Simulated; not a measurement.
Cm, 96 electrons, occupied as [Rn] 5f7 6d0.5 7s2 7p0.5 (fractional occupations, a model configuration). Calculated with a radial shooting solver on a logarithmic mesh with Libxc functionals: non-relativistic Kohn-Sham, PBE, spin-polarised, spherical densities, point nucleus; open shells are filled with parallel spins first (spin-orbit coupling, left out, can overturn this in heavy ions); relativity is left out, which matters for an element this heavy.

Radial electron density D(r) = 4 pi r^2 rho(r):

```
   r/bohr * D(r) (the largest magnitude, 179, reaches the edge; | marks zero)
 0.001675 |    *
 0.002325 |        *
 0.003253 |             *
 0.004516 |                    *
 0.006319 |                            *
 0.008772 |                                   *
  0.01227 |                                     *
  0.01704 |                                   *
  0.02365 |                                    *
   0.0331 |                                             *
  0.04595 |                                                      *
   0.0643 |                                                  *
  0.08926 |                                               *
   0.1249 |                                                     *
   0.1734 |                                        *
   0.2407 |                                     *
   0.3368 |                                   *
   0.4676 |               *
   0.6543 |             *
   0.9083 |        *
    1.271 |   *
    1.764 | *
    2.449 |*
    3.427 *
    4.758 *
    6.658 *
    9.242 *
    12.93 *
```

D(r) has 5 maxima, at r = 0.0119, 0.0486, 0.121, 0.282, 0.654 bohr, and minima at 0.0200, 0.0798, 0.210, 0.562 bohr, inside which lie 1.90, 11.42, 31.14, 62.36 electrons.

Run time: the run behind this took 0.27 s (wall time) on one thread (processor not recorded).
